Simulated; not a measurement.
Species: O3+. Configuration: [He] 2s2 2p1. Calculated with a radial shooting solver on a logarithmic mesh with Libxc functionals: non-relativistic Kohn-Sham, exchange-only PBE, spin-polarised, spherical densities, point nucleus; open shells are filled with parallel spins first.

X-ray form factor f0, the Fourier transform of the density (f0(0) = 5):

| sin(theta)/lambda (1/angstrom) | f0 (electrons) |
|---|---|
| 0.05 | 4.938 |
| 0.1 | 4.759 |
| 0.15 | 4.486 |
| 0.2 | 4.148 |
| 0.25 | 3.779 |
| 0.3 | 3.408 |
| 0.4 | 2.745 |
| 0.5 | 2.249 |
| 0.6 | 1.915 |
| 0.8 | 1.562 |
| 1 | 1.381 |
| 1.25 | 1.196 |
| 1.5 | 1.013 |
| 2 | 0.687 |

Run time: the run behind this took 0.07 s (wall time) on one thread (processor not recorded).
